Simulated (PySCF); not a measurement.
## Fr⁷⁷⁺ (francium, charge +77): Hartree-Fock from Schrödinger to Dirac-Coulomb-Breit

Occupied: 1s1/2, 2s1/2, 2p1/2, 2p3/2. Hartree-Fock calculated with PySCF 2.14 in an uncontracted even-tempered set (15 s from 22 bohr⁻², ratio 2.7; 13 p from 27 bohr⁻², ratio 2.7), Gaussian nucleus throughout. NR is non-relativistic, sf-X2C the spin-free one-electron X2C Hamiltonian, X2C adds the bare one-electron spin-orbit term, X2C-SNSO screens it by Boettger's factors, DC is four-component Dirac-Coulomb, and the Gaunt and Breit terms are added at first order (total energies over the DC spinors, levels after relaxing the spinors in that mean field). QED terms are absent. Levels marked empty are virtual spinors of this ion.

```json
{"Hamiltonian": "NR", "E (hartree)": "-14389.1217", "E − E(DC) (hartree)": "1567.0273", "CPU seconds": "0.35"}
{"Hamiltonian": "sf-X2C", "E (hartree)": "-15901.4560", "E − E(DC) (hartree)": "54.6931", "CPU seconds": "0.26"}
{"Hamiltonian": "X2C", "E (hartree)": "-15948.3966", "E − E(DC) (hartree)": "7.7524", "CPU seconds": "0.26"}
{"Hamiltonian": "X2C-SNSO", "E (hartree)": "-15946.0095", "E − E(DC) (hartree)": "10.1395", "CPU seconds": "0.26"}
{"Hamiltonian": "DC", "E (hartree)": "-15956.1490", "E − E(DC) (hartree)": "0.0000", "CPU seconds": "13"}
{"Hamiltonian": "DC+Gaunt", "E (hartree)": "-15931.6933", "E − E(DC) (hartree)": "24.4557", "CPU seconds": "21"}
{"Hamiltonian": "DC+Breit", "E (hartree)": "-15933.7564", "E − E(DC) (hartree)": "22.3926", "CPU seconds": "60"}
```

```
   level (eV)        NR     sf-X2C        X2C   X2C-SNSO         DC   DC+Gaunt   DC+Breit
        1s1/2  -97397.2  -109454.7  -109411.5  -109413.7  -109568.3  -109162.6  -109188.8
        2s1/2  -22445.9   -25998.3   -25987.5   -25988.0   -26012.8   -25965.8   -25969.4
        2p1/2  -21991.7   -23169.3   -25434.5   -25368.0   -25390.3   -25308.3   -25315.8
        2p3/2  -21991.7   -23169.3   -22344.6   -22362.2   -22377.7   -22326.9   -22334.5
3s1/2 (empty)   -9445.9   -10593.7   -10591.8   -10591.9   -10597.9   -10585.1   -10586.8
3p1/2 (empty)   -9298.7    -9785.4   -10402.8   -10385.0   -10391.0   -10369.5   -10372.2
3p3/2 (empty)   -9298.7    -9785.4    -9554.8    -9559.8    -9563.1    -9549.7    -9552.5
```

| interval (eV) | X2C | X2C-SNSO | DC | DC+Gaunt | DC+Breit |
| --- | --- | --- | --- | --- | --- |
| 2p3/2 − 2p1/2 | 3090 | 3006 | 3013 | 2981 | 2981 |
| 3p3/2 − 3p1/2 | 847.9 | 825.2 | 827.9 | 819.8 | 819.8 |

Weight of the small component: 1s1/2 0.112, 2s1/2 0.0268, 2p1/2 0.0267, 2p3/2 0.0233, 3s1/2 0.0107, 3p1/2 0.0106, 3p3/2 0.00972.

Koopmans' value for the highest occupied level at DC+Breit: 22334.5 eV, against an ionisation energy of 22330 ± 120 eV (theoretical estimate listed by NIST; NIST Atomic Spectra Database, ionization energies); the former lacks relaxation, correlation, QED and recoil.

The whole ladder took 98 s of wall time on 1 thread of Neoverse-N1 (shared host), launched as `OMP_NUM_THREADS=1 python relrun2.py TASK.json OUT` (a driver that calls PySCF for each Hamiltonian).
